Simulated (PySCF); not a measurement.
Symmetry of computed structures. Method used: PBE0/pcSseg-1 in PySCF (dipole) on a GFN2-xTB geometry, gas phase. The symmetry is that of the one conformer found, every atom within 0.08 Å of its image; none is proved a minimum here.

What symmetry has `[CH3:1][O:2][C:3](=[O:4])[c:5]1[cH:6][cH:7][cH:8][cH:9][cH:10]1` with C1–O2–C3–O4 0°, O2–C3–C5–C6 180°, H–C1–O2–C3 60° (nearest H)?

Cs; asymmetric top; symmetry number 1; 2 operations, which sort the 18 atoms into 17 sets; dipole 1.93 D, in the ab plane, which is the mirror; A, B, C = 3558, 851.2, 689.9 MHz; heavy atoms equivalent by symmetry: none.

`[CH:1]#[C:2][c:3]1[n:4][n:5]([CH2:6][CH3:7])[n:8][c:9]1[SiH3:10]` with N4–N5–C6–C7 -88°: symmetry, top, dipole?

C1; asymmetric top; symmetry number 1; this conformer is chiral (no improper operation); dipole 1.21 D.

`[CH3:1][O:2][c:3]1[cH:4][cH:5][c:6]([CH:7]=[O:8])[cH:9][cH:10]1` with C1–O2–C3–C4 0°, C5–C6–C7–O8 0°, H–C1–O2–C3 -61° (nearest H): symmetry, top, dipole?

Cs; near-prolate asymmetric top; symmetry number 1; 2 operations, which sort the 18 atoms into 17 sets; dipole 4.10 D, in the ab plane, which is the mirror; heavy atoms equivalent by symmetry: none.

Point group, rotor type and polarity of `[CH3:1][SiH:2]([CH3:3])[n:4]1[cH:5][cH:6][c:7]([C:8]#[N:9])[n:10]1` with C1–Si2–N4–C5 -120°?

Cs; near-prolate asymmetric top; symmetry number 1; 2 operations, which sort the 19 atoms into 15 sets; dipole 6.40 D, in the ab plane, which is the mirror; heavy atoms equivalent by symmetry: C1/C3.

Run times: 4 timed runs behind this (PBE0/pcSseg-1 NMR shielding; inputs of 18 to 19 atoms) needed 30 s to 2.8 min of wall time each, on one thread (processor not recorded).
